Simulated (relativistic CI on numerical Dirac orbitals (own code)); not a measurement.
Electric-dipole transitions in Th⁴⁵⁺

These numbers are calculated, not measured: Dirac-Coulomb-Breit CI, KLI orbitals optimised for each configuration, model QED (radiative potential, 1s self-energy scaled to tabulated hydrogen-like ionisation energies), unscaled Slater integrals (own radial code, finite nucleus).

CI space (outside the closed core [Ar] 3d10): 4s²4p⁶4d⁹, 4s²4p⁶4d⁸4f, 4s²4p⁵4d¹⁰, 4s²4p⁵4d⁹4f, 4s4p⁶4d¹⁰, 4s4p⁶4d⁹4f, 4s²4p⁶4d⁸5s, 4s²4p⁶4d⁷4f5s, 4s²4p⁶4d⁸5p, 4s²4p⁵4d⁹5s, 4s²4p⁶4d⁸5f, 4s²4p⁶4d⁷5s5p, 4p⁶4d¹⁰4f, 4s²4p⁵4d⁹5d, 4s4p⁶4d⁹5s, 4s²4p⁶4d⁸6p, 4p⁶4d¹⁰5p, 4p⁶4d⁹4f², 4p⁶4d⁸4f³, 4p⁵4d¹⁰4f², 4p⁵4d⁹4f³, 4p⁶4d⁸4f²5s, 4p⁶4d¹⁰5s, 4p⁵4d¹⁰4f5s, 4p⁶4d⁹5s², 4p⁶4d⁸4f5s², 4p⁵4d¹⁰5s², 4p⁵4d⁹4f5s². Double excitations out of closed p, d and f shells are left out; levels of such configurations are missing from the list, as are those of other unlisted configurations, and high levels can miss mixing partners. These lack a partner that the ground configuration has and come out too high: 4s²4p⁶4d⁸5p, 4s²4p⁵4d⁹5s, 4s²4p⁶4d⁸5f, 4s²4p⁵4d⁹5d, 4s²4p⁶4d⁸6p.

```
λ vac (nm)                     Lower                     Upper   A (s⁻¹)        gf  Branching (%)
    1.2327       4s²4p⁶4d⁹ ²D5/2 [1]  4s²4p⁵4d⁹5s ²F°7/2 [308]  5.68e+12  1.03e+00           99.3
    1.3801       4s²4p⁶4d⁹ ²D5/2 [1]  4s²4p⁶4d⁸5p ²P°3/2 [235]  5.53e+12  6.31e-01           92.7
    1.3812       4s²4p⁶4d⁹ ²D3/2 [2]  4s²4p⁶4d⁸5p ²F°5/2 [250]  4.77e+12  8.18e-01           89.4
    1.3843       4s²4p⁶4d⁹ ²D5/2 [1]  4s²4p⁶4d⁸5p ²D°5/2 [232]  3.63e+12  6.25e-01           90.4
    1.3881       4s²4p⁶4d⁹ ²D5/2 [1]  4s²4p⁶4d⁸5p ²D°5/2 [228]  3.60e+12  6.23e-01           90.2
    1.3890       4s²4p⁶4d⁹ ²D5/2 [1]  4s²4p⁶4d⁸5p ²F°7/2 [226]  2.67e+12  6.17e-01           87.4
    1.4579       4s²4p⁶4d⁹ ²D5/2 [1]  4s²4p⁶4d⁸5p ²F°7/2 [211]  4.47e+12  1.14e+00           99.3
    1.4646       4s²4p⁶4d⁹ ²D3/2 [2]  4s²4p⁶4d⁸5p ²D°3/2 [231]  6.72e+12  8.64e-01           99.5
    2.4511       4s²4p⁶4d⁹ ²D3/2 [2]    4s²4p⁵4d¹⁰ ²P°1/2 [86]  1.26e+13  2.27e+00          100.0
    2.4818  4s²4p⁶4d⁸4f ²K°15/2 [54]  4s²4p⁵4d⁹4f ²I13/2 [196]  5.85e+12  7.57e+00           62.5
    2.4845  4s²4p⁶4d⁸4f ²K°13/2 [37]  4s²4p⁵4d⁹4f ²I11/2 [184]  5.86e+12  6.50e+00           63.0
    2.4928  4s²4p⁶4d⁸4f ²I°13/2 [61]  4s²4p⁵4d⁹4f ²H11/2 [205]  5.11e+12  5.72e+00           55.0
    3.1266   4s²4p⁶4d⁸4f ²D°3/2 [11]   4s²4p⁵4d⁹4f ²D5/2 [159]  2.22e+12  1.95e+00           20.5
    3.1281    4s²4p⁵4d¹⁰ ²P°3/2 [12]   4s²4p⁵4d⁹4f ²D5/2 [159]  2.60e+12  2.29e+00           24.0
    3.1312    4s²4p⁵4d¹⁰ ²P°3/2 [12]   4s²4p⁵4d⁹4f ²P3/2 [158]  2.39e+12  1.41e+00           24.2
    3.2970       4s²4p⁶4d⁹ ²D5/2 [1]   4s²4p⁶4d⁸4f ²P°3/2 [74]  8.86e+12  5.78e+00          100.0
    3.3126       4s²4p⁶4d⁹ ²D5/2 [1]   4s²4p⁶4d⁸4f ²F°7/2 [73]  7.92e+12  1.04e+01          100.0
    3.3216       4s²4p⁶4d⁹ ²D5/2 [1]   4s²4p⁶4d⁸4f ²D°5/2 [71]  7.75e+12  7.69e+00          100.0
    3.3233       4s²4p⁶4d⁹ ²D3/2 [2]   4s²4p⁶4d⁸4f ²F°5/2 [84]  7.96e+12  7.90e+00          100.0
    3.3688       4s²4p⁶4d⁹ ²D3/2 [2]   4s²4p⁶4d⁸4f ²D°3/2 [83]  7.25e+12  4.93e+00          100.0
    3.6652       4s²4p⁶4d⁹ ²D3/2 [2]   4s²4p⁶4d⁸4f ²P°1/2 [77]  2.23e+12  8.96e-01          100.0
    3.9628    4s²4p⁶4d⁸4f ⁴P°3/2 [4]   4s²4p⁵4d⁹4f ⁴P1/2 [103]  2.04e+12  9.60e-01           76.0
    3.9786  4s²4p⁶4d⁸4f ²H°11/2 [20]   4s²4p⁵4d⁹4f ²G9/2 [122]  1.19e+12  2.82e+00           48.3
    3.9836    4s²4p⁶4d⁸4f ⁴F°5/2 [3]    4s²4p⁵4d⁹4f ⁴D3/2 [99]  1.01e+12  9.65e-01           47.1
    3.9894  4s²4p⁶4d⁸4f ⁴I°15/2 [15]  4s²4p⁵4d⁹4f ⁴H13/2 [117]  2.25e+12  7.50e+00           79.7
    3.9964   4s²4p⁶4d⁸4f ²I°13/2 [6]  4s²4p⁵4d⁹4f ²H11/2 [107]  2.23e+12  6.40e+00           80.9
    4.0056  4s²4p⁶4d⁸4f ⁴H°13/2 [18]  4s²4p⁵4d⁹4f ⁴G11/2 [118]  1.69e+12  4.86e+00           63.9
    4.0083   4s²4p⁶4d⁸4f ²H°9/2 [13]   4s²4p⁵4d⁹4f ²G7/2 [115]  1.18e+12  2.28e+00           51.8
    4.0166  4s²4p⁶4d⁸4f ⁴G°11/2 [23]   4s²4p⁵4d⁹4f ²G9/2 [126]  1.24e+12  3.01e+00           53.2
    4.0175    4s²4p⁶4d⁸4f ⁴F°7/2 [5]    4s²4p⁵4d⁹4f ⁴F5/2 [98]  1.08e+12  1.57e+00           51.0
    4.0176   4s²4p⁶4d⁸4f ⁴H°11/2 [9]   4s²4p⁵4d⁹4f ²G9/2 [109]  1.06e+12  2.56e+00           60.2
    4.0197    4s²4p⁶4d⁸4f ⁴G°9/2 [7]   4s²4p⁵4d⁹4f ²F7/2 [105]  6.43e+11  1.25e+00           41.0
    4.0351   4s²4p⁶4d⁸4f ⁴H°11/2 [9]   4s²4p⁵4d⁹4f ²G9/2 [106]  7.92e+11  1.93e+00           48.8
    4.0493    4s²4p⁶4d⁸4f ⁴G°9/2 [7]   4s²4p⁵4d⁹4f ⁴D7/2 [101]  1.05e+12  2.06e+00           54.5
    4.0761       4s²4p⁶4d⁹ ²D5/2 [1]   4s²4p⁶4d⁸4f ⁴G°7/2 [27]  3.21e+11  6.39e-01          100.0
    4.0882  4s²4p⁶4d⁸4f ⁴I°13/2 [45]  4s²4p⁵4d⁹4f ⁴H11/2 [143]  1.29e+12  3.88e+00           65.2
    4.0959  4s²4p⁶4d⁸4f ⁴I°11/2 [33]   4s²4p⁵4d⁹4f ⁴H9/2 [133]  1.17e+12  2.94e+00           57.8
    4.1199  4s²4p⁶4d⁸4f ²K°13/2 [37]  4s²4p⁵4d⁹4f ²I11/2 [134]  1.33e+12  4.06e+00           68.3
    4.1222  4s²4p⁶4d⁸4f ²K°15/2 [54]  4s²4p⁵4d⁹4f ²I13/2 [146]  1.30e+12  4.64e+00           67.3
    4.2308    4s²4p⁶4d⁸4f ⁴F°7/2 [5]    4s²4p⁵4d⁹4f ⁴F7/2 [89]  4.24e+11  9.10e-01           51.8
    4.2372    4s²4p⁶4d⁸4f ⁴G°9/2 [7]    4s²4p⁵4d⁹4f ⁴G9/2 [90]  5.57e+11  1.50e+00           63.6
    4.2454   4s²4p⁶4d⁸4f ⁴H°11/2 [9]   4s²4p⁵4d⁹4f ⁴H11/2 [92]  4.92e+11  1.60e+00           71.0
    4.2618   4s²4p⁶4d⁸4f ²H°9/2 [13]    4s²4p⁵4d⁹4f ²H9/2 [97]  8.10e+11  2.21e+00           62.3
    4.3081   4s²4p⁶4d⁸4f ²I°13/2 [6]   4s²4p⁵4d⁹4f ²I13/2 [88]  5.20e+11  2.03e+00           79.5
    4.3487  4s²4p⁶4d⁸4f ⁴I°15/2 [15]   4s²4p⁵4d⁹4f ⁴I15/2 [93]  5.03e+11  2.28e+00           78.6
```

Terms are leading LS components. Brackets give the number of a level in order of energy, since labels repeat. The list gives strong lines, with weight on those to low levels, without lines whose two gauges differ by over a factor of 2.5, among the lowest 400 of 6322 levels, so that lines to higher ones, which can be the strongest, are missing. Levels whose partners in the same complex of configurations lie outside the list can be far off, and so can their lines. Rates are taken at the computed energies, electric ones in the length gauge.

At this charge energies of transitions that change n are usually good to better than 1 %, and those within a shell (Δn = 0) to a few per cent.

LS names give the leading component of a level, which can be under half, so a name can repeat, a term be missing and a line seem to break the LS rules.

The calculation behind this needed 8.2 s (wall time) on one thread of Arm Neoverse V1. The host was shared with other jobs, which can slow a run.
